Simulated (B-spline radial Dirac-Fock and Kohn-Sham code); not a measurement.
Conversion-electron coefficients: Pu, 611 keV

Z = 94 (plutonium), transition energy 611 keV. Calculated with a radial atomic solver, using a Dirac-Hartree-Slater potential of the neutral atom with a Latter tail (no hole, which puts coefficients of high multipoles low close above an edge), finite nucleus with surface currents. Subshells that would emit electrons below 1 keV are left out.

```
subshell  electron energy (keV)        E1        E3        M1        M2        M4
       K                 489.21   0.00795    0.0524     0.137     0.318      1.12
      L1                 587.90   0.00114    0.0137    0.0237    0.0674     0.380
      L2                 588.73  0.000206    0.0259   0.00316    0.0115     0.113
      L3                 592.94  0.000101   0.00392  0.000103   0.00196     0.114
      M1                 605.07  0.000265   0.00355   0.00568    0.0167     0.102
      M2                 605.45  5.38e-05   0.00720  0.000853   0.00318    0.0324
      M3                 606.44  2.78e-05   0.00115  2.90e-05  0.000576    0.0356
      M4                 607.03  4.47e-07  1.92e-05  5.21e-07  9.66e-06  0.000831
      M5                 607.23  5.48e-07  1.15e-05  4.21e-07  1.18e-06  0.000270
   total                          0.00987     0.112     0.173     0.427      1.96
```

Task: For a pure M2 transition, what fraction of decays emits a photon?

Result: 1/(1 + α) = 0.701 with the total α = 0.427; the total includes the outer subshells that are not listed.
